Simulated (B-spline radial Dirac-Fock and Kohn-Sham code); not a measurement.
Model: a relativistic central-field model (Hartree-Slater potential of the initial state, Latter tail, multipole expansion of the photon field, Dirac-Fock thresholds). Program: a radial finite-basis atomic code. Kinetic energies are from the vacuum level. Open shells are spread statistically over j, without multiplet splitting. Without correlation, outer binding energies are uncertain by a few eV, most for open f shells.

**Question.** A free atom or ion in its tabulated ground configuration is ionised with 1420 eV photons and gives these photoelectron lines. Identify it and assign the lines.

```tsv
kinetic energy (eV)	relative cross section
231.0	24.2
514.3	34.1
564.9	53.1
939.6	78.2
952.7	100.0
1029.6	2.3
1102.4	1.9
1169.5	7.3
1278.8	7.7
1288.9	11.5
1347.6	0.50
1370.7	0.37
1381.8	1.2
1400.1	3.2
1401.3	4.0
```

**Answer.** Am²⁺, [Rn] 5f7. Binding energies are hν less the kinetic energy: 4p3/2 1189.0 eV, 4d3/2 905.7 eV, 4d5/2 855.1 eV, 4f5/2 480.4 eV, 4f7/2 467.3 eV, 5s 390.4 eV, 5p1/2 317.6 eV, 5p3/2 250.5 eV, 5d3/2 141.2 eV, 5d5/2 131.1 eV, 6s 72.41 eV, 6p1/2 49.31 eV, 6p3/2 38.16 eV, 5f5/2 19.87 eV, 5f7/2 18.70 eV.

**Question.** A free atom or ion in its tabulated ground configuration is ionised with 1700 eV photons and gives these photoelectron lines. Identify it and assign the lines.

| kinetic energy (eV) | relative cross section |
| --- | --- |
| 19.49 | 7.6 |
| 198.0 | 6.4 |
| 476.0 | 31.6 |
| 759.4 | 45.1 |
| 810.0 | 68.2 |
| 1184.8 | 78.7 |
| 1197.9 | 100.0 |
| 1275.1 | 2.8 |
| 1348.2 | 2.6 |
| 1415.8 | 9.0 |
| 1526.1 | 9.7 |
| 1536.4 | 14.1 |
| 1598.4 | 0.68 |
| 1623.0 | 0.55 |
| 1635.8 | 1.7 |
| 1649.5 | 2.7 |
| 1650.8 | 3.4 |

**Answer.** Am⁴⁺, [Rn] 5f5. Binding energies are hν less the kinetic energy: 4s 1680.5 eV, 4p1/2 1502.0 eV, 4p3/2 1224.0 eV, 4d3/2 940.6 eV, 4d5/2 890.0 eV, 4f5/2 515.2 eV, 4f7/2 502.1 eV, 5s 424.9 eV, 5p1/2 351.8 eV, 5p3/2 284.2 eV, 5d3/2 173.9 eV, 5d5/2 163.6 eV, 6s 101.6 eV, 6p1/2 76.97 eV, 6p3/2 64.16 eV, 5f5/2 50.48 eV, 5f7/2 49.19 eV.

**Question.** A free atom or ion in its tabulated ground configuration is ionised with 1080 eV photons and gives these photoelectron lines. Identify it and assign the lines.

| kinetic energy (eV) | relative cross section |
| --- | --- |
| 67.04 | 29.2 |
| 201.2 | 51.2 |
| 215.7 | 100.0 |
| 896.6 | 5.4 |
| 939.4 | 5.2 |
| 941.3 | 10.1 |
| 1004.4 | 1.0 |
| 1004.7 | 1.5 |

**Answer.** Co⁴⁺, [Ar] 3d5. Binding energies are hν less the kinetic energy: 2s 1013.0 eV, 2p1/2 878.8 eV, 2p3/2 864.3 eV, 3s 183.4 eV, 3p1/2 140.6 eV, 3p3/2 138.7 eV, 3d3/2 75.57 eV, 3d5/2 75.33 eV.

Values without a named source are computed, but for edge energies of neutral atoms, which are taken from tables.

Run times: of two of the runs behind this, the shorter took 1.7 s of wall time and the longer 9.6 s, on one thread of Arm Neoverse V1 or Intel Xeon Platinum 8375C (Ice Lake). The hosts were shared, so the times are rough.
